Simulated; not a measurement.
Te V, configuration [Kr] 4d10 5s2.

Method: scalar-relativistic Kohn-Sham, r2SCAN, spin-polarised, spherical densities, finite nucleus; meta-GGA in the generalised Kohn-Sham scheme; Fermi nuclear charge, rms radius 4.7423 fm; computed with a radial shooting solver on a logarithmic mesh with Libxc functionals.

Energy parts (eV):
total: -184815.163
kinetic: 193645.162
electron-nucleus: -444965.161
Hartree: 71262.804
exchange-correlation: -4757.968

Orbitals (lengths in bohr, moments of r in powers of bohr; <r^-3> diverges for s and p1/2; r(90%) holds 90 % of the orbital's charge):
| orbital | occ. | eigenvalue (eV) | <r> | r(90%) | <r^-3> | <r^2> |
|---|---|---|---|---|---|---|
| 1s | 2 | -31728.92 | 0.02782 | 0.0500 | - | 0.001048 |
| 2s | 2 | -4919.317 | 0.1198 | 0.185 | - | 0.01693 |
| 2p | 6 | -4417.483 | 0.1048 | 0.171 | 5396 | 0.01340 |
| 3s | 2 | -1020.532 | 0.3214 | 0.472 | - | 0.1181 |
| 3p | 6 | -856.2834 | 0.3197 | 0.480 | 1025 | 0.1186 |
| 3d | 10 | -608.3771 | 0.2967 | 0.466 | 140.6 | 0.1043 |
| 4s | 2 | -211.8336 | 0.7655 | 1.10 | - | 0.6616 |
| 4p | 6 | -160.6546 | 0.8205 | 1.20 | 192.4 | 0.7667 |
| 4d | 10 | -85.6110 | 0.9592 | 1.46 | 19.80 | 1.075 |
| 5s | 2 | -53.3247 | 1.870 | 2.67 | - | 3.906 |

The highest occupied level is 5s at -53.325 eV. For comparison, the ionisation energy in NIST's Atomic Spectra Database is 59 eV (measured). In exact Kohn-Sham theory the highest level is minus the ionisation energy, but local and semilocal functionals leave it too shallow, through self-interaction and a potential that decays too fast; potentials with the right tail come closer. The density falls to 0.001 e/bohr^3 at r = 3.24 bohr. The electron density at the nucleus is 2.349e+05 e/bohr^3 (large components only).

Timing: the run behind this took 0.25 s of wall time on one thread (processor not recorded).
